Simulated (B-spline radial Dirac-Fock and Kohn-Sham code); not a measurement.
# Electron momentum distribution of Hs⁹⁴⁺: Compton profiles

System: hassium as Hs⁹⁴⁺, [Ne] 3s2 3p2 (predicted ground configuration).

The run's input, task.json:

```json
{"items": [{
  "Z": 108,
  "q": 94,
  "cfg": [[1, 0, 2], [2, 0, 2], [2, 1, 6], [3, 0, 2], [3, 1, 2]],
  "A": 269,
  "rrms": 5.9666,
  "do": ["scatter"],
  "s": [0.0, 0.09, 0.11, 0.14, 0.17, 0.21, 0.26, 0.32, 0.39, 0.48, 0.6, 0.74, 0.91, 1.13, 1.39, 1.72, 2.12, 2.62, 3.23, 4.0, 4.93, 6.09, 7.53],
  "pz": [0, 0.1, 0.2, 0.3, 0.4, 0.5, 0.6, 0.8, 1.0, 1.2, 1.4, 1.6, 1.8, 2.0, 2.5, 3.0, 4.0, 5.0, 7.0, 10.0, 15.0, 20.0, 30.0, 40.0, 60.0, 100.0],
  "hv_scatter": [1000, 2000, 5000, 8047.8, 17479.3, 100000, 200000, 500000]
}]}
```

Command: `python xray_run.py task.json out`

The computed values come from a radial B-spline solver: the impulse approximation on Dirac-Fock densities. pz is in atomic units of momentum; subshell profiles are per electron, for a selection of subshells; open shells are spread over both j values by their weights.

| pz | J total | J 1s1/2 | J 2s1/2 | J 3p1/2 | J 3p3/2 |
| --- | --- | --- | --- | --- | --- |
| 0 | 0.2565 | 0.00560 | 0.0203 | 0.0241 | 0.0277 |
| 1 | 0.2557 | 0.00559 | 0.0202 | 0.0241 | 0.0277 |
| 1.2 | 0.2553 | 0.00559 | 0.0202 | 0.0241 | 0.0277 |
| 1.4 | 0.2549 | 0.00559 | 0.0202 | 0.0241 | 0.0277 |
| 1.6 | 0.2545 | 0.00559 | 0.0202 | 0.0241 | 0.0277 |
| 1.8 | 0.2539 | 0.00559 | 0.0201 | 0.0241 | 0.0277 |
| 2 | 0.2533 | 0.00559 | 0.0201 | 0.0241 | 0.0277 |
| 2.5 | 0.2516 | 0.00559 | 0.0200 | 0.0241 | 0.0277 |
| 3 | 0.2495 | 0.00559 | 0.0199 | 0.0241 | 0.0277 |
| 4 | 0.2442 | 0.00558 | 0.0197 | 0.0241 | 0.0276 |
| 5 | 0.2377 | 0.00557 | 0.0194 | 0.0239 | 0.0273 |
| 7 | 0.2218 | 0.00555 | 0.0186 | 0.0234 | 0.0263 |
| 10 | 0.1937 | 0.00550 | 0.0170 | 0.0215 | 0.0230 |
| 15 | 0.1485 | 0.00539 | 0.0138 | 0.0158 | 0.0145 |
| 20 | 0.1157 | 0.00524 | 0.0103 | 0.00928 | 0.00681 |
| 30 | 0.07743 | 0.00483 | 0.00475 | 0.00211 | 0.00171 |
| 40 | 0.05143 | 0.00435 | 0.00185 | 0.000989 | 0.00153 |
| 60 | 0.02227 | 0.00331 | 0.000503 | 0.000820 | 0.000762 |
| 100 | 0.006711 | 0.00171 | 0.000409 | 0.000216 | 8.49e-05 |

J(0) = 0.2565. The 3s1/2 subshell gives the largest part, 32 %.

Mean momentum ⟨p⟩ by subshell (a.u.): 1s1/2 159, 2s1/2 56.9, 2p1/2 72.3, 2p3/2 50.8, 3s1/2 29.1, 3p1/2 34.2, 3p3/2 28.0.
